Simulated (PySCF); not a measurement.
This PySCF input asks for the spin–spin couplings of 2,3,3,3-tetrafluoropropene, C3H2F4; the geometry comes from PBE0-D3(BJ)/def2-SVP.

```python
import basis_set_exchange as bse
import numpy as np
from pyscf import gto, dft
from pyscf.data import nist
from pyscf.prop import ssc

atoms = """
C     1.165108    0.056107   -0.839405
C     0.277976    0.473646    0.051204
F     0.344463    1.655728    0.648745
C    -0.923891   -0.305865    0.518208
F    -2.048037    0.356278    0.247303
F    -0.878630   -0.498987    1.835121
F    -0.985285   -1.493526   -0.077992
H     2.005527    0.692821   -1.119329
H     1.054938   -0.926671   -1.295254
"""
names = dict.fromkeys(["C", "F", "H"], "pcJ-1")
basis = {el: gto.basis.parse(bse.get_basis(n, elements=[el], fmt="nwchem")) for el, n in names.items()}
mol = gto.M(atom=atoms, basis=basis, charge=0, verbose=0)
mf = dft.RKS(mol, xc="B3LYP")
mf.grids.level = 2
mf.grids.alignment = dft.numint.BLKSIZE   # the property module wants whole blocks of grid points
mf.conv_tol = 1e-9
mf.kernel()

sc = ssc.RKS(mf)
sc.with_fcsd = True   # Fermi contact and spin-dipole together
sc.max_cycle_cphf = 60
g = {"C": 1.4048236, "F": 5.257736, "H": 5.58569468}   # nuclear g factors of 13C, 19F, 1H
sc.nuc_pair = [(i, j) for i in range(mol.natm) for j in range(i + 1, mol.natm)
               if mol.atom_pure_symbol(i) in g and mol.atom_pure_symbol(j) in g]
K = sc.kernel()
unit = nist.HARTREE2J / nist.PLANCK * (0.5 * nist.E_MASS / nist.PROTON_MASS) ** 2
for (i, j), k in zip(sc.nuc_pair, K):
    a, b = mol.atom_pure_symbol(i), mol.atom_pure_symbol(j)
    J = unit * g[a] * g[b] * np.trace(k) / 3
    if abs(J) >= 1:
        print("%s%d %s%d %8.1f Hz" % (a, i, b, j, J))
```

Task: What does it print?

Result: 
```
C0 C1    101.1 Hz
C0 F2     13.1 Hz
C0 C3      9.3 Hz
C0 F4      4.1 Hz
C0 F5      4.1 Hz
C0 F6      1.9 Hz
C0 H7    174.2 Hz
C0 H8    179.4 Hz
C1 F2   -343.8 Hz
C1 C3     98.0 Hz
C1 F4     38.5 Hz
C1 F5     38.5 Hz
C1 F6     47.0 Hz
C1 H7     -7.4 Hz
C1 H8      7.7 Hz
F2 C3     39.8 Hz
F2 F4    -20.4 Hz
F2 F5    -20.5 Hz
F2 F6      3.5 Hz
F2 H7     11.8 Hz
F2 H8     37.9 Hz
C3 F4   -342.0 Hz
C3 F5   -342.5 Hz
C3 F6   -337.7 Hz
C3 H7     10.2 Hz
C3 H8      3.1 Hz
F4 F5     78.0 Hz
F4 F6     72.0 Hz
F4 H7      1.3 Hz
F4 H8     -2.7 Hz
F5 F6     70.6 Hz
F5 H7      1.4 Hz
F5 H8     -2.6 Hz
F6 H7      2.7 Hz
F6 H8      4.9 Hz
H7 H8     -3.2 Hz
```

These numbers come from an equivalent density-fitted implementation of the same equations, which agrees with the script to about 0.1 Hz, so last digits may differ.

Size and cost of the density-fitted run: 209 basis functions, 50 s wall time on 1 thread of an Arm Neoverse V1, shared host.
